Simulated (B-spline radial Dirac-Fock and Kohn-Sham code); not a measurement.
# Compton profile of Cm¹⁴⁺

System: Cm¹⁴⁺, configuration 1s2 2s2 2p6 3s2 3p6 3d10 4s2 4p6 4d10 4f14 5s2 5p6 5d10 5f1 6s2 6p1.

Level of theory: the impulse approximation on Dirac-Fock densities; a radial atomic solver. pz is in atomic units of momentum; subshell profiles are per electron, for a selection of subshells; open shells are spread over both j values by their weights.

```
 pz   J total  J 1s1/2   J 3p3/2   J 5p1/2   J 6p3/2
  0     6.246  0.00693    0.0359     0.139     0.281
0.2     6.215  0.00693    0.0359     0.139     0.280
0.3     6.176  0.00693    0.0359     0.139     0.280
0.4     6.124  0.00693    0.0359     0.139     0.278
0.5     6.059  0.00693    0.0359     0.139     0.275
0.6     5.984  0.00693    0.0359     0.138     0.271
0.8     5.813  0.00693    0.0359     0.138     0.253
  1     5.624  0.00693    0.0359     0.136     0.226
1.2     5.434  0.00693    0.0359     0.134     0.189
1.4     5.251  0.00693    0.0359     0.131     0.150
1.6     5.078  0.00693    0.0359     0.126     0.112
1.8     4.913  0.00693    0.0359     0.121    0.0800
  2     4.751  0.00693    0.0359     0.114    0.0568
2.5     4.330  0.00692    0.0358    0.0926    0.0324
  3     3.864  0.00692    0.0357    0.0692    0.0306
  4     2.989  0.00691    0.0353    0.0314    0.0202
  5     2.421  0.00689    0.0345    0.0146   0.00714
  7     1.816  0.00685    0.0315    0.0111   0.00363
 10     1.152  0.00677    0.0238   0.00501   0.00128
 15    0.5728  0.00657    0.0103   0.00114  0.000388
 20    0.3303  0.00631   0.00343  0.000894  0.000215
 30    0.1351  0.00564   0.00156  0.000126  2.91e-05
 40   0.06559  0.00487   0.00131  6.59e-05  2.55e-05
 60   0.02173  0.00337  0.000413  4.11e-05  9.13e-06
100  0.005284  0.00143  3.35e-05  6.56e-06    < 1e-6
```

J(0) = 6.246. The 6s1/2 subshell gives the largest part, 12 %.

Mean momentum ⟨p⟩ by subshell (a.u.): 1s1/2 121, 2s1/2 43.0, 2p1/2 55.5, 2p3/2 43.5, 3s1/2 21.1, 3p1/2 25.1, 3p3/2 21.5, 3d3/2 25.8, 3d5/2 24.8, 4s1/2 11.4, 4p1/2 12.8, 4p3/2 11.3, 4d3/2 12.8, 4d5/2 12.3, 4f5/2 13.6, 4f7/2 13.4, 5s1/2 5.87, 5p1/2 6.33, 5p3/2 5.68, 5d3/2 5.96, 5d5/2 5.77, 5f5/2 5.48, 5f7/2 5.41, 6s1/2 3.25, 6p1/2 3.42, 6p3/2 3.15.

Values without a named source are computed, but for edge energies of neutral atoms, which are taken from tables.
